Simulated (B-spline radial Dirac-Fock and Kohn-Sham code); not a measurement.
## Th⁴²⁺: scattering cross sections and density moments

System: thorium as Th⁴²⁺, configuration [Kr] 4d10 4f2.

Input file task.json (cfg lists n, l and occupation; rrms is the nuclear radius in fm):

```json
{"items": [{
  "Z": 90,
  "q": 42,
  "cfg": [[1, 0, 2], [2, 0, 2], [2, 1, 6], [3, 0, 2], [3, 1, 6], [3, 2, 10], [4, 0, 2], [4, 1, 6], [4, 2, 10], [4, 3, 2]],
  "A": 232,
  "rrms": 5.7848,
  "do": ["scatter"],
  "s": [0.0, 0.05, 0.1, 0.15, 0.2, 0.25, 0.3, 0.35, 0.4, 0.45, 0.5, 0.6, 0.7, 0.8, 0.9, 1.0, 1.1, 1.2, 1.4, 1.6, 1.8, 2.0, 2.5, 3.0, 3.5, 4.0, 5.0, 6.0],
  "pz": [0, 0.1, 0.2, 0.3, 0.4, 0.5, 0.6, 0.8, 1.0, 1.2, 1.4, 1.6, 1.8, 2.0, 2.5, 3.0, 4.0, 5.0, 7.0, 10.0, 15.0, 20.0, 30.0, 40.0, 60.0, 100.0],
  "hv_scatter": [1000, 5000, 10000, 20000, 30000, 100000, 200000, 1000000]
}]}
```

Run with: `python xray_run.py task.json out`

Model: configuration-average Dirac-Fock orbitals. Program: a B-spline atomic structure program.

* Sum of ⟨r⟩: 9.674 bohr
* Sum of ⟨r²⟩: 2.941 bohr²
* Sum of ⟨1/r⟩: 690.12 per bohr
* Langevin diamagnetic susceptibility: -2.33 × 10⁻⁶ cm³/mol
* Lamb shielding (α²/3)Σ⟨1/r⟩: 12250 ppm

Coherent scattering is the Thomson cross section weighted by f₀², without anomalous dispersion; incoherent scattering is Klein-Nishina weighted by S. The Lamb formula is the non-relativistic shielding expression. Electron correlation is left out. A dash stands where the photon energy is too low for the impulse approximation behind that column.

```csv
hν (keV),coherent (b),incoherent (b),incoherent per electron (b)
1,1528,–,–
5,1427,–,–
10,1179,–,–
20,701.2,7.035,0.147
30,448.0,10.30,0.215
100,80.12,17.11,0.356
200,24.57,16.79,0.350
1000,1.230,9.929,0.207
```

Incoherent scattering overtakes coherent scattering between 200 and 1000 keV.

Values without a named source are computed, but for edge energies of neutral atoms, which are taken from tables.
